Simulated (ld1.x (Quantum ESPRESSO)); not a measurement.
Cr (Z = 24) RRKJ: all-electron and pseudo phase curves

ld1.x (Quantum ESPRESSO) 7.5 input, shortened:

```
&input
   title='Cr', zed=24., rel=2, dft='PZ', iswitch=3,
   config='[Ar] 3d5 4s0.5 4p0', rel_dist='average'
 /
 &inputp
   pseudotype=2, tm=.false., rho0=0.02, lloc=0,
   nlcc=.true., rcore=0.85
 /
3
4P  2  1   0.00   0.00  2.70  2.70  0.0
3D  3  2   5.00   0.00  1.05  1.05  0.0
4S  1  0   0.50   0.00  2.10  2.10  0.0
 &test
   configts(1)='3d5 4s0.5 4p0'
 /
```

Open shells are filled in proportion to 2j + 1 (rel_dist='average').

The phase is arctan(r·u′/u) with u = r·R(r), unwrapped; energies in Ry, scanned from -3 to 5 Ry. A pole is an energy at which the radial function vanishes at the test radius. The pseudo phase is shifted by a multiple of π to meet the all-electron one at the reference energy, and phase errors are pseudo minus all-electron; the curves can meet again beyond the range given. Levels narrower than the energy grid can be missing from the lists of poles.

```json
{"channel": "s", "radius (bohr)": "2.94", "reference energy (Ry)": "-0.52", "poles, all-electron": "0.91", "poles, pseudo": "0.83, 4.58", "unbroken range about the reference energy with phases within 0.05 rad": "below 1.7", "phase error 1 Ry above the reference energy (rad)": "-0.009"}
{"channel": "p1/2", "radius (bohr)": "2.94", "reference energy (Ry)": "-0.26", "poles, all-electron": "1.71", "poles, pseudo": "1.68", "unbroken range about the reference energy with phases within 0.05 rad": "below 4.2", "phase error 1 Ry above the reference energy (rad)": "-0.004"}
{"channel": "p3/2", "radius (bohr)": "2.94", "reference energy (Ry)": "-0.26", "poles, all-electron": "1.74", "poles, pseudo": "1.69", "unbroken range about the reference energy with phases within 0.05 rad": "below 3.8", "phase error 1 Ry above the reference energy (rad)": "-0.006"}
{"channel": "d3/2", "radius (bohr)": "2.94", "reference energy (Ry)": "-0.48", "poles, all-electron": "-0.34, 3.17", "poles, pseudo": "-0.34, 4.36", "unbroken range about the reference energy with phases within 0.05 rad": "below 0.3", "phase error 1 Ry above the reference energy (rad)": "+0.089"}
{"channel": "d5/2", "radius (bohr)": "2.94", "reference energy (Ry)": "-0.47", "poles, all-electron": "-0.33, 3.17", "poles, pseudo": "-0.33, 4.36", "unbroken range about the reference energy with phases within 0.05 rad": "below 0.3", "phase error 1 Ry above the reference energy (rad)": "+0.089"}
```

Phases in the d3/2 channel:

```json
{"E (Ry)": "-3.00", "all-electron": "1.371", "pseudo": "1.371"}
{"E (Ry)": "-2.52", "all-electron": "1.351", "pseudo": "1.352"}
{"E (Ry)": "-2.04", "all-electron": "1.324", "pseudo": "1.326"}
{"E (Ry)": "-1.56", "all-electron": "1.282", "pseudo": "1.286"}
{"E (Ry)": "-1.08", "all-electron": "1.196", "pseudo": "1.202"}
{"E (Ry)": "-0.60", "all-electron": "0.445", "pseudo": "0.463"}
{"E (Ry)": "-0.12", "all-electron": "-1.778", "pseudo": "-1.760"}
{"E (Ry)": "0.36", "all-electron": "-2.008", "pseudo": "-1.950"}
{"E (Ry)": "0.84", "all-electron": "-2.461", "pseudo": "-2.216"}
{"E (Ry)": "1.32", "all-electron": "-3.724", "pseudo": "-2.945"}
{"E (Ry)": "1.80", "all-electron": "-4.361", "pseudo": "-3.983"}
{"E (Ry)": "2.28", "all-electron": "-4.559", "pseudo": "-4.373"}
{"E (Ry)": "2.76", "all-electron": "-4.657", "pseudo": "-4.527"}
{"E (Ry)": "3.24", "all-electron": "-4.721", "pseudo": "-4.609"}
{"E (Ry)": "3.72", "all-electron": "-4.776", "pseudo": "-4.662"}
{"E (Ry)": "4.20", "all-electron": "-4.834", "pseudo": "-4.701"}
{"E (Ry)": "4.68", "all-electron": "-4.912", "pseudo": "-4.734"}
```

The calculation behind this took 1.2 s (wall time) on one thread (processor not recorded).
